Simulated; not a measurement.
C4H4N (SMILES C1=C[N]C=C1), doublet, at a GFN2-xTB geometry; the program with CAM-B3LYP/6-31G**.

A correct input:

Here is a job for the program.
Input:
```yaml
crystal:
  periodic: [false, false, false]
  atoms:
    - {symbol: N, position_ang: [0.00101311, 0.00179014, 1.21381074]}
    - {symbol: C, position_ang: [-0.02836105, 1.06635868, 0.41796243]}
    - {symbol: C, position_ang: [0.02906134, -1.06512128, 0.42105804]}
    - {symbol: C, position_ang: [-0.05593112, 0.67892045, -0.96505293]}
    - {symbol: C, position_ang: [0.05432176, -0.68176417, -0.96313820]}
    - {symbol: H, position_ang: [0.02024113, 2.06333536, 0.81579789]}
    - {symbol: H, position_ang: [-0.01887421, -2.06092004, 0.82191303]}
    - {symbol: H, position_ang: [-0.06280677, 1.34944499, -1.80162395]}
    - {symbol: H, position_ang: [0.05980256, -1.35475337, -1.79773810]}
basis:
  gaussian:
    orbitals: 6-31G__.json
hamiltonian:
  xc: cam_b3lyp
magnetization: {spin_polarized: true, initial_magnetization: 1}
```
The basis file holds 6-31G** in the JSON format of the Basis Set Exchange.

It converges to -209.39761 Eh.

Edit:
```diff
 magnetization: {spin_polarized: true, initial_magnetization: 1}
+accuracy: tight
```

Problem. What happens when this is run?

Solution. accuracy has a value that isn't offered. The program stops before any SCF cycle: `Error: YAML parse error: error: line 19 column 1: unknown variant 'tight', expected one of low, medium, high`.

Edit:
```diff
   atoms:
-    - {symbol: N, position_ang: [0.00101311, 0.00179014, 1.21381074]}
+    - {symbol: N, position: [0.00101311, 0.00179014, 1.21381074]}
```

Problem. What happens when this is run?

Solution. position was typed without its unit. The program stops before any SCF cycle: `Error: invalid value for 'crystal.atoms': an atom of a molecule in open space has symbol and position_ang alone`.

Edit:
```diff
   xc: cam_b3lyp
-magnetization: {spin_polarized: true, initial_magnetization: 1}
+magnetization: {spin_polarized: true, initial_magnetization: 2}
```

Problem. What happens when this is run?

Solution. initial_magnetization was given the multiplicity, not the unpaired electrons. The program stops before any SCF cycle: `Error: a molecule whose nuclei and cores have a total charge of 35 cannot have a net charge of 0 together with 2 unpaired electrons`.

Edit:
```diff
   xc: cam_b3lyp
-magnetization: {spin_polarized: true, initial_magnetization: 1}
+magnetization: {spin_polarized: true, initial_magnetization: 3}
```

Problem. Predict the outcome of the edited job.

Solution. 3 unpaired electrons were typed, another state of the same parity. The run ends without an error, but with the wrong result: -209.19413 Eh against -209.39761 Eh for the correct input (127.7 kcal/mol). Signs: <S^2> 3.76 in place of 0.77.
